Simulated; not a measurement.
Results of a calculation; reference values are marked as such.
Neutral thorium, configuration [Rn] 6d2 7s2. Code: a radial shooting solver on a logarithmic mesh with Libxc functionals. Model: scalar-relativistic Kohn-Sham, LDA (Slater exchange, Perdew-Wang correlation), spin-polarised, spherical densities, point nucleus; open shells are filled with parallel spins first (spin-orbit coupling, left out, can overturn this in heavy ions).

Radial electron density D(r) = 4 pi r^2 rho(r):

| r (bohr) | D(r) (e/bohr) | spin D(r) |
|---|---|---|
| 0.003253 | 77.50 | -0.00000470 |
| 0.003817 | 88.94 | -0.0000104 |
| 0.00448 | 100.3 | -0.0000200 |
| 0.005257 | 110.8 | -0.0000357 |
| 0.006169 | 119.7 | -0.0000605 |
| 0.007239 | 126.0 | -0.0000988 |
| 0.008496 | 128.9 | -0.000156 |
| 0.00997 | 128.3 | -0.000237 |
| 0.0117 | 124.6 | -0.000346 |
| 0.01373 | 119.2 | -0.000478 |
| 0.01611 | 114.7 | -0.000614 |
| 0.01891 | 113.9 | -0.000699 |
| 0.02219 | 119.6 | -0.000622 |
| 0.02604 | 132.4 | -0.000180 |
| 0.03056 | 149.9 | 0.000941 |
| 0.03586 | 166.5 | 0.00316 |
| 0.04208 | 175.4 | 0.00691 |
| 0.04938 | 171.9 | 0.0124 |
| 0.05795 | 158.2 | 0.0193 |
| 0.068 | 143.4 | 0.0263 |
| 0.0798 | 139.1 | 0.0308 |
| 0.09365 | 149.2 | 0.0298 |
| 0.1099 | 164.2 | 0.0217 |
| 0.129 | 166.7 | 0.00903 |
| 0.1513 | 147.7 | -0.000317 |
| 0.1776 | 118.5 | 0.00355 |
| 0.2084 | 101.6 | 0.0239 |
| 0.2446 | 106.6 | 0.0493 |
| 0.287 | 118.3 | 0.0580 |
| 0.3368 | 114.3 | 0.0378 |
| 0.3953 | 90.05 | 0.00613 |
| 0.4638 | 61.44 | 0.00362 |
| 0.5443 | 43.97 | 0.0540 |
| 0.6388 | 37.89 | 0.127 |
| 0.7496 | 33.99 | 0.155 |
| 0.8797 | 26.96 | 0.0998 |
| 1.032 | 18.82 | 0.00953 |
| 1.211 | 12.99 | -0.00693 |
| 1.422 | 9.858 | 0.126 |
| 1.668 | 7.833 | 0.383 |
| 1.958 | 5.842 | 0.646 |
| 2.297 | 3.973 | 0.798 |
| 2.696 | 2.607 | 0.790 |
| 3.164 | 1.776 | 0.654 |
| 3.713 | 1.249 | 0.459 |
| 4.357 | 0.8333 | 0.271 |
| 5.113 | 0.4861 | 0.132 |
| 6 | 0.2346 | 0.0510 |
| 7.041 | 0.09021 | 0.0151 |
| 8.263 | 0.02681 | 0.00328 |
| 9.697 | 0.005977 | 0.000494 |
| 11.38 | 0.0009703 | 0.0000486 |
| 13.35 | 0.0001110 | 0.00000310 |

D(r) has 4 maxima, at r = 0.00891, 0.0438, 0.122, 0.304 bohr, and minima at 0.0179, 0.0773, 0.217 bohr, inside which lie 1.85, 10.88, 30.18 electrons.

The calculation behind this took 0.44 s on one thread (processor not recorded).
